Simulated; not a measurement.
A set of 12 reactions (hydrolysis), with CCSD(T)/CBS values in kJ/mol:

| reaction | ΔE |
| --- | --- |
| `C[N]=[W]([F])([Cl])([O]C)[O]C` + H₂O → `C[N]=[W]([OH])([F])([O]C)[O]C` + HCl | 32.7 |
| `C[Si](F)(Cl)[GeH3]` + H₂O → `C[Si](O)(F)Cl` + GeH₄ | -107.4 |
| `[SiH3][NH][AlH][BH]Cl` + H₂O → `[OH][AlH][NH][SiH3]` + `BCl` | -161.2 |
| `C[O][Al]([CH3])[Cl]` + H₂O → `C[O][Al]([CH3])[OH]` + HCl | 37.0 |
| `C[O][W]([OH])([OH])([OH])([Cl])[O]C` + H₂O → `C[O][W]([OH])([OH])([OH])([OH])[Cl]` + CH₃OH | 28.4 |
| `[SiH3]C[SiH2][SbH2]` + H₂O → `OC[SiH2][SbH2]` + SiH₄ | 119.7 |
| `C[O][Al]([NH2])[SH]` + H₂O → `[NH2][Al]([OH])[SH]` + CH₃OH | -0.4 |
| `C[SiH]([AlH2])[SiH3]` + H₂O → `C[SiH](O)[SiH3]` + `[AlH3]` | -72.5 |
| `BBC(=N)Br` + H₂O → `BBO` + `N=CBr` | -106.3 |
| `BBC(=N)Br` + H₂O → `N=C(O)Br` + `BB` | 59.8 |
| `C[O][W]([OH])([OH])([Cl])([Cl])[O]C` + H₂O → `C[O][W]([OH])([OH])([OH])([Cl])[O]C` + HCl | 34.4 |
| `[NH2][Ge][N]([SiH3])[SiH3]` + H₂O → `[NH2][Ge][OH]` + `[SiH3]N[SiH3]` | -4.4 |

Isolated molecules relaxed with PBE0-D4/def2-TZVP; ΔE leaves out vibrations. CCSD(T)/CBS adds triple-zeta CCSD(T) − MP2 to the extrapolated MP2 energy (def2 sets, frozen cores). This one scheme is used for every species. Functionals use def2-TZVPP. B3LYP here is the variant with VWN-RPA as its local correlation; programs differ in this. def2 core potentials past Kr. For Br, Ge, Sb, W outer-core shells are correlated without core-valence functions, which leaves a few kJ/mol of doubt a bond. Scalar relativity is left out up to krypton. Each species was taken in one conformer, which may not be the lowest. Close contacts that the SMILES don't draw, and that count in the energies: Br···B 2.61 Å in `BBC(=N)Br`.

Question: Give the mean, mean absolute and largest difference (level minus CCSD(T)/CBS, kJ/mol) for: r2SCAN-D4, ωB97X-V, B2PLYP, PBE, B3LYP, HF/def2-TZVPP, MP2/def2-TZVPP, CCSD/def2-TZVPP, CCSD(T)/def2-TZVPP, HF/def2-QZVPP, SCS-MP2/def2-QZVPP, HF/CBS(def2), MP2/CBS(def2), CCSD/CBS(def2). (Estimate.)

Answer: Computed: 
```json
{"level": "r2SCAN-D4", "mean": "-5.0", "mean absolute": "5.5", "largest": "-14.0"}
{"level": "ωB97X-V", "mean": "-9.3", "mean absolute": "9.3", "largest": "-24.0"}
{"level": "B2PLYP", "mean": "-9.6", "mean absolute": "9.6", "largest": "-16.9"}
{"level": "PBE", "mean": "-2.7", "mean absolute": "9.6", "largest": "-20.8"}
{"level": "B3LYP", "mean": "-13.4", "mean absolute": "13.4", "largest": "-27.0"}
{"level": "HF/def2-TZVPP", "mean": "-22.1", "mean absolute": "22.2", "largest": "-44.4"}
{"level": "MP2/def2-TZVPP", "mean": "-0.9", "mean absolute": "5.3", "largest": "-12.3"}
{"level": "CCSD/def2-TZVPP", "mean": "-7.3", "mean absolute": "7.3", "largest": "-12.8"}
{"level": "CCSD(T)/def2-TZVPP", "mean": "-4.1", "mean absolute": "4.1", "largest": "-6.8"}
{"level": "HF/def2-QZVPP", "mean": "-22.2", "mean absolute": "22.2", "largest": "-44.5"}
{"level": "SCS-MP2/def2-QZVPP", "mean": "-4.4", "mean absolute": "6.0", "largest": "-12.9"}
{"level": "HF/CBS(def2)", "mean": "-22.2", "mean absolute": "22.2", "largest": "-44.5"}
{"level": "MP2/CBS(def2)", "mean": "3.2", "mean absolute": "6.0", "largest": "15.8"}
{"level": "CCSD/CBS(def2)", "mean": "-3.2", "mean absolute": "3.2", "largest": "-6.9"}
```

The largest T1 diagnostic in the set is 0.022, for `C[O][W]([OH])([OH])([OH])([OH])[Cl]` (customary mark 0.02).

CCSD(T)/CBS is a level of theory with its own doubt, and the functionals carry their triple-zeta basis error, so these figures describe this set and don't rank the functionals.

Wall-clock times of runs on species here (2 to 19 atoms): PBE0-D4/def2-TZVPP single point (32 runs), 0.2 to 7.5 s each on 2 to 4 threads, plus one NVIDIA H100 GPU for 5 of the runs; r2SCAN-D4/def2-TZVPP single point (32 runs), 0.45 to 12 s each on 2 to 4 threads, plus one NVIDIA H100 GPU for 5 of the runs; CCSD(T)/def2-QZVPP single point (8 runs), 0.95 to 87 s each on 2 threads, plus one NVIDIA H100 GPU for one of the runs; MP2/def2-QZVPP single point (24 runs), 3.2 to 43 s each on 2 to 4 threads, plus one NVIDIA H100 GPU for 5 of the runs; CCSD(T)/def2-TZVPP single point (32 runs), 0.25 s to 8.5 min each on 2 to 4 threads, plus one NVIDIA H100 GPU for 6 of the runs; PBE0-D4/def2-TZVP vibrational analysis (27 runs), 0.8 s to 6.1 min each on 2 to 4 threads, plus one NVIDIA H100 GPU for one of the runs. They ran on various AMD EPYC, Arm Neoverse and Intel Xeon processors (where recorded). Some hosts and some GPUs were shared, so the times are rough. The program was a development build.
